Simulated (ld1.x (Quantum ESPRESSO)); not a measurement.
PBEsol RRKJ dataset for Rb, scalar-relativistic all-electron reference.

```json
{
  "Element": "rubidium",
  "Generator": "ld1.x (Quantum ESPRESSO) 7.5",
  "Type": "norm-conserving RRKJ (Kleinman–Bylander form)",
  "Functional": "PBEsol",
  "Relativity": "scalar-relativistic",
  "Frozen core": "[Kr]",
  "Valence charge": "1",
  "Reference configuration": "5s1 5p0",
  "Partial waves": "5p (bound, empty): rc 3.45 bohr; 4d channel at 0.15 Ry: rc 3.60 bohr; 5s (bound): rc 3.35 bohr",
  "Local potential": "the s channel",
  "Core correction": "none"
}
```

All-electron outer shells of the reference configuration (PBEsol, scalar-relativistic, ld1.x):

```
shell  level (eV)  outermost node (bohr)  outermost maximum (bohr)
   4s      -31.91                   0.62                      1.25
   4p      -15.98                   0.64                      1.42
   5s       -2.22                   1.79                      4.43
   5p       -0.74                   2.20                      6.14
```

Does the generator finish with these settings?

No. ld1.x (Quantum ESPRESSO) 7.5 stopped with "compute_chi: n is too large": the Bessel-function wave could not be built (negative determinant in compute_phi), and the routine for χ then failed on it.

Run time: the run behind this lasted 0.1 s of wall time on one thread (processor not recorded).
